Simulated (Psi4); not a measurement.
The aim was a calculation of H6BN, triplet, at the geometry of the source list (a higher spin typed on purpose: for a closed-shell molecule this is an excited state) with R2SCAN/6-311G** (Psi4).

Here is a job for Psi4.
```
memory 2 GB

molecule {
0 3
B 
N  1 1.660239
H  1 1.190118 2 105.535575
H  1 1.191248 3 113.142084 2 114.774633
H  1 1.190556 3 113.175998 4 130.299378
H  2 1.013323 1 108.840029 3 -62.602844
H  2 1.013626 6 110.402394 1 118.951660
H  2 1.013168 6 110.351792 7 122.221119
}

set {
  basis 6-311g**
}

energy('r2scan')
print_variables()
```

It wrote (shortened):

```
  Energy threshold   = 1.00e-06
  Density threshold  = 1.00e-06
  Integral threshold = 1.00e-12

  ==> Primary Basis <==

  Basis Set: 6-311G**
    Blend: 6-311G**
    Number of shells: 40
    Number of basis functions: 72
    Number of Cartesian functions: 74
    Spherical Harmonics?: true
    Max angular momentum: 2

Traceback (most recent call last):
  File "psi4", line 375, in <module>
  File "<string>", line 28, in <module>
  File "site-packages/psi4/driver/driver.py", line 533, in energy
  File "site-packages/psi4/driver/procrouting/proc.py", line 2760, in run_scf
  File "site-packages/psi4/driver/procrouting/proc.py", line 1939, in scf_helper
  File "site-packages/psi4/driver/procrouting/proc.py", line 1438, in scf_wavefunction_factory

RuntimeError:
Fatal Error: RHF: RHF reference is only for singlets.
The most recent 5 function calls were:

psi::PsiException::PsiException(std::__cxx11::basic_string<char, std::char_traits<char>, std::allocator<char> >, char const*, int)

Printing out the relevant lines from the Psithon --> Python processed input file:
    H  2 1.013626 6 110.402394 1 118.951660
    H  2 1.013168 6 110.351792 7 122.221119
    """)
    core.IO.set_default_namespace("")
    core.set_global_option("BASIS", "6-311g**")
--> energy('r2scan')
    print_variables()

!----------------------------------------------------------------------------------!
!                                                                                  !
! Fatal Error: RHF: RHF reference is only for singlets.                            !
! The most recent 5 function calls were:                                           !
! psi::PsiException::PsiException(std::__cxx11::basic_string<char,                 !
!     std::char_traits<char>, std::allocator<char> >, char const*, int)            !
!                                                                                  !
!----------------------------------------------------------------------------------!
```

Task: Find the mistake and give the fix.

Result: The reference was left at its restricted default for an open shell. The program stops before any SCF cycle: `Fatal Error: RHF: RHF reference is only for singlets.`. Mend: set reference uhf or uks.
```diff
   basis 6-311g**
+  reference uks
 }
```
The mended run converges to -82.91869 Eh.
